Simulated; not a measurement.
Cost and result for the atomization energy of CH7GaSSi (`[CH3][Ga]([SiH3])[SH]`) (11 atoms, 10 bonds).

```xyz
11

C    -0.2817   -0.9080   -1.6393
Ga    0.3040   -0.2449    0.1169
Si   -0.6003    1.6053    1.3660
S     2.0061   -1.2631    1.1002
H     0.0596   -0.2190   -2.4169
H    -1.3715   -0.9507   -1.6923
H     0.1249   -1.8975   -1.8521
H     0.1151    1.8123    2.6534
H    -2.0421    1.3746    1.6646
H    -0.5062    2.8627    0.5715
H     2.1920   -2.1717    0.1279
```

Charge 0, multiplicity 1. Correlated methods include outer-core shells of Ga, which these sets cover unevenly. Scalar relativity is left out up to krypton. The structure was optimised at the PBE0-D4/def2-TZVP level. It is one conformer, not always the lowest. Program: an electronic-structure code. All runs use 4 threads of an Arm Neoverse V2 on a shared host. Times are those of one run each, without the atoms' runs, and a repeat can differ threefold. Electronic energies, without spin–orbit coupling; frozen cores. CCSD(T)/CBS adds CCSD(T) − MP2 in def2-TZVPP to the MP2 limit, and its time is that of the two runs behind it. T1 = 0.013. With those shells the extrapolation isn't a true limit. B3LYP takes the VWN-RPA correlation (the form of Gaussian; ORCA's B3LYP/G).

CCSD(T)/CBS is a level of theory with its own doubt, some kJ/mol a heavy atom from the limit and from the frozen cores, so smaller differences don't rank the functionals.

```
                             level  functions  wall time
   PBE-D4/def2-TZVPP (with forces)        261      2.8 s
                PBE0-D4/def2-TZVPP        261      3.3 s
r2SCAN-D4/def2-TZVPP (with forces)        261      4.7 s
                 B2PLYP/def2-TZVPP        261      4.8 s
 B3LYP-D4/def2-TZVPP (with forces)        261      4.9 s
                ωB97X-V/def2-TZVPP        261        8 s
  ωB97M-V/def2-TZVPP (with forces)        261       12 s
                    MP2/def2-QZVPP        496       20 s
                CCSD(T)/def2-TZVPP        261    2.3 min
                 CCSD(T)/CBS(def2)          –    2.7 min
```

Question: What atomization energy does each give, and how far from CCSD(T)/CBS? (An estimate is asked.)

Answer: the program gave:
| level | atomization (kcal/mol) | difference from CCSD(T)/CBS | per bond |
| --- | --- | --- | --- |
| PBE-D4/def2-TZVPP (with forces) | 812.8 | -2.5 | -0.3 |
| PBE0-D4/def2-TZVPP | 808.8 | -6.5 | -0.7 |
| r2SCAN-D4/def2-TZVPP (with forces) | 815.9 | 0.6 | 0.1 |
| B2PLYP/def2-TZVPP | 799.9 | -15.4 | -1.5 |
| B3LYP-D4/def2-TZVPP (with forces) | 808.4 | -6.9 | -0.7 |
| ωB97X-V/def2-TZVPP | 817.9 | 2.6 | 0.3 |
| ωB97M-V/def2-TZVPP (with forces) | 812.7 | -2.6 | -0.3 |
| MP2/def2-QZVPP | 807.2 | -8.1 | -0.8 |
| CCSD(T)/def2-TZVPP | 797.5 | -17.8 | -1.8 |
| CCSD(T)/CBS(def2) | 815.3 | 0.0 | 0.0 |

The D4 term adds +9.6 kcal/mol with B3LYP and +5.1 kcal/mol with PBE0; it sums over pairs of atoms, weighted by their polarisabilities, and B3LYP, whose exchange is more repulsive, gets the larger term. From PBE to PBE0 (25 % exact exchange), in def2-TZVPP and without D4, the atomization energy moves by −3.2 kcal/mol: exact exchange takes away binding that semilocal exchange gives to molecules. In def2-TZVPP, CCSD(T) changes the Hartree–Fock value by +188.4 kcal/mol (the triples alone add +9.6 kcal/mol) and MP2 changes it by +187.8 kcal/mol; breaking electron pairs costs correlation energy, which Hartree–Fock lacks.
